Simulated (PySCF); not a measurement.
Members of the series SiXY, Y = chloro; each row names its spin state. All species are isolated molecules in the gas phase. One relaxed conformer stands for each flexible species; it need not be the lowest. Strings in code marks are SMILES.

A: X = ethynyl, multiplicity 3 (`[Si](Cl)C#C` (excited triplet))
B: X = isocyano, multiplicity 3 (`[C-]#[N+][Si]Cl` (excited triplet))
C: X = cyano, multiplicity 1 (`N#C[Si]Cl` (lower singlet))

Rank these by dipole moment (lowest first), as PBE0-D3(BJ)/def2-TZVP (PySCF 2.14.0) gives it.

A (1.21 D), B (2.64 D), C (2.74 D)
